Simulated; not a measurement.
Reaction (cleavage of the In–Zn bond): `[OH][InH][ZnH]` + H–F → `[OH][InH][F]` + `[ZnH2]`

Program: an electronic-structure code. Geometries: PBE0-D4/def2-TZVP. ΔE: electronic, gas phase. CBS: MP2 limit from def2 TZ/QZ plus the TZ coupled-cluster correction, frozen cores. This one scheme is used for every species. DFT in def2-TZVPP. B3LYP here is the variant with VWN-RPA as its local correlation; programs differ in this. Elements past krypton have def2 core potentials. For In outer-core shells are correlated without core-valence functions, which leaves a few kJ/mol of doubt a bond. Scalar relativity is left out up to krypton. One conformer a species, not always the lowest.

```csv
level,ΔE (kJ/mol)
r2SCAN-D4,1.3
PBE0,17.0
B3LYP,7.7
MP2/def2-TZVPP,14.0
```

Task: What does CCSD(T)/CBS give? (An estimate is asked.)

Result: The calculation gave: +15.1 kJ/mol. The listed levels differ from it by -13.8, 1.9, -7.4, -1.1 kJ/mol.

Largest T1 diagnostic among the species: 0.017.

In def2-TZVPP, CCSD(T) changes the Hartree–Fock value by +5.9 kJ/mol (the triples alone add −1.3 kJ/mol) and MP2 by +8.6 kJ/mol. From PBE to PBE0 (25 % exact exchange), in def2-TZVPP and without D4, ΔE moves by +5.6 kJ/mol.

Wall-clock times of runs on species here (2 to 6 atoms): PBE0-D4/def2-TZVPP single point (4 runs), 0.15 to 2.1 s each; PBE0-D4/def2-TZVP vibrational analysis (3 runs), 1.2 to 61 s each. They ran on 2 to 4 threads of AMD EPYC 7R13 or Arm Neoverse V1 (where recorded). Some hosts were shared, and the program was a development build.
